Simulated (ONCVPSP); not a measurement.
## Scattering properties, ONCV potential for plutonium (Pu)

Pu, optimised norm-conserving Vanderbilt (ONCV), made with ONCVPSP 4.0.1 (PBE, scalar-relativistic). Core [Xe] 4f14 5d10, reference 5f6 6s2 6p6 6d1 7s1. Waves: 6s+7s: rc 2.50 bohr, ncon 4, nbas 7, qcut 6.4 1/bohr, 2 projectors; 6p: rc 1.90 bohr, ncon 5, nbas 10, qcut 4.3 1/bohr, 2 projectors, debl 0.4 Ha; 6d: rc 3.00 bohr, ncon 4, nbas 7, qcut 3 1/bohr, 1 projector; 5f: rc 1.75 bohr, ncon 4, nbas 8, qcut 10.9 1/bohr, 2 projectors, debl 3.4 Ha. Local part: polynomial inside 1.30 bohr (lpopt 5, dvloc0 6 Ha). Core correction: polynomial model core, fcfact 0.2.

In the p channel the program set the typed energies aside and used -0.806, 0.250 Ha.

The phase is arctan(r·R′/R) of the radial function R(r), unwrapped; energies in Ha, scanned from -3 to 5 Ha. A pole is an energy at which the radial function vanishes at the test radius. The pseudo phase is shifted by a multiple of π to meet the all-electron one at the reference energy, and phase errors are pseudo minus all-electron; the curves can meet again beyond the range given. Levels narrower than the energy grid can be missing from the lists of poles.

A narrow feature of the pseudo curve, probably an extra level, lies near 0.44 Ha in the s channel; the grid steps over it, so the window and error are not given (n/a).

Task: For each channel, where are the poles, and over which energies does the pseudopotential scatter like the atom?

Result:

```json
{"channel": "s", "radius (bohr)": "2.54", "reference energy (Ha)": "-0.14", "poles, all-electron": "-1.68, 2.50", "poles, pseudo": "-1.68, 2.51", "unbroken range about the reference energy with phases within 0.05 rad": "n/a", "phase error 1 Ha above the reference energy (rad)": "n/a"}
{"channel": "p", "radius (bohr)": "1.93", "reference energy (Ha)": "-0.81", "poles, all-electron": "0.71", "poles, pseudo": "0.71", "unbroken range about the reference energy with phases within 0.05 rad": "below 3.2", "phase error 1 Ha above the reference energy (rad)": "+0.000"}
{"channel": "d", "radius (bohr)": "3.04", "reference energy (Ha)": "-0.04", "poles, all-electron": "0.48, 3.37", "poles, pseudo": "0.47, 2.45, 4.75", "unbroken range about the reference energy with phases within 0.05 rad": "below 1.0", "phase error 1 Ha above the reference energy (rad)": "-0.031"}
{"channel": "f", "radius (bohr)": "1.77", "reference energy (Ha)": "-0.06", "poles, all-electron": "0.57", "poles, pseudo": "0.57", "unbroken range about the reference energy with phases within 0.05 rad": "the whole range", "phase error 1 Ha above the reference energy (rad)": "+0.000"}
```

Note: no bound ghost flagged; GHOST(+) flagged for s at 12.9 eV, p at 138.1 eV.

Phases in the f channel:

```json
{"E (Ha)": "-2.98", "all-electron": "1.274", "pseudo": "1.274"}
{"E (Ha)": "-2.76", "all-electron": "1.258", "pseudo": "1.258"}
{"E (Ha)": "-2.54", "all-electron": "1.240", "pseudo": "1.240"}
{"E (Ha)": "-2.32", "all-electron": "1.217", "pseudo": "1.217"}
{"E (Ha)": "-2.10", "all-electron": "1.190", "pseudo": "1.190"}
{"E (Ha)": "-1.88", "all-electron": "1.155", "pseudo": "1.155"}
{"E (Ha)": "-1.66", "all-electron": "1.109", "pseudo": "1.110"}
{"E (Ha)": "-1.44", "all-electron": "1.047", "pseudo": "1.047"}
{"E (Ha)": "-1.22", "all-electron": "0.955", "pseudo": "0.956"}
{"E (Ha)": "-1.00", "all-electron": "0.808", "pseudo": "0.808"}
{"E (Ha)": "-0.78", "all-electron": "0.542", "pseudo": "0.542"}
{"E (Ha)": "-0.56", "all-electron": "0.042", "pseudo": "0.043"}
{"E (Ha)": "-0.34", "all-electron": "-0.620", "pseudo": "-0.620"}
{"E (Ha)": "-0.12", "all-electron": "-1.076", "pseudo": "-1.076"}
{"E (Ha)": "0.10", "all-electron": "-1.319", "pseudo": "-1.319"}
{"E (Ha)": "0.32", "all-electron": "-1.462", "pseudo": "-1.462"}
{"E (Ha)": "0.54", "all-electron": "-1.558", "pseudo": "-1.558"}
{"E (Ha)": "0.76", "all-electron": "-1.631", "pseudo": "-1.631"}
{"E (Ha)": "0.98", "all-electron": "-1.693", "pseudo": "-1.693"}
{"E (Ha)": "1.20", "all-electron": "-1.751", "pseudo": "-1.751"}
{"E (Ha)": "1.42", "all-electron": "-1.810", "pseudo": "-1.809"}
{"E (Ha)": "1.64", "all-electron": "-1.874", "pseudo": "-1.873"}
{"E (Ha)": "1.86", "all-electron": "-1.950", "pseudo": "-1.949"}
{"E (Ha)": "2.08", "all-electron": "-2.046", "pseudo": "-2.046"}
{"E (Ha)": "2.30", "all-electron": "-2.177", "pseudo": "-2.177"}
{"E (Ha)": "2.52", "all-electron": "-2.367", "pseudo": "-2.367"}
{"E (Ha)": "2.74", "all-electron": "-2.651", "pseudo": "-2.651"}
{"E (Ha)": "2.96", "all-electron": "-3.044", "pseudo": "-3.044"}
{"E (Ha)": "3.18", "all-electron": "-3.471", "pseudo": "-3.471"}
{"E (Ha)": "3.40", "all-electron": "-3.811", "pseudo": "-3.811"}
{"E (Ha)": "3.62", "all-electron": "-4.042", "pseudo": "-4.041"}
{"E (Ha)": "3.84", "all-electron": "-4.194", "pseudo": "-4.194"}
{"E (Ha)": "4.06", "all-electron": "-4.300", "pseudo": "-4.299"}
{"E (Ha)": "4.28", "all-electron": "-4.376", "pseudo": "-4.375"}
{"E (Ha)": "4.50", "all-electron": "-4.433", "pseudo": "-4.433"}
{"E (Ha)": "4.72", "all-electron": "-4.478", "pseudo": "-4.478"}
{"E (Ha)": "4.94", "all-electron": "-4.515", "pseudo": "-4.514"}
```

The phases are scanned on a grid, which can step over a narrow ghost, so a range of agreement may be shorter than given.

The ONCVPSP run behind this took 5.4 s of wall time on one thread (processor not recorded).
